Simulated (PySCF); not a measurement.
## Working out the electron affinity of Po

Po⁻ [Xe] 4f14 5d10 6s2 6p5 (2P) → Po [Xe] 4f14 5d10 6s2 6p4 (3P). Calculation: PySCF 2.14, in def2-TZVPPD with the def2 core potential (60 electrons) (7s6p4d2f, 59 functions); scalar relativity through the core potential. Frozen: 5s2 5p6 5d10. Energies in hartree (1 hartree = 27.21139 eV):

```tsv
part	Po⁻ (lower)	Po (upper)
UHF	-236.759415	-236.725824
CCSD correlation	-0.116701	-0.088978
(T)	-0.004457	-0.002510
```

What does Hartree-Fock give?

(-236.725824) − (-236.759415) = 0.033591 hartree = 0.914 eV.

What do CCSD and CCSD(T) give?

The CCSD correlation energies differ by 0.027723 hartree = 0.754 eV and the triples by 0.001947 hartree = 0.053 eV, so CCSD gives 1.668 eV and CCSD(T) 1.721 eV.
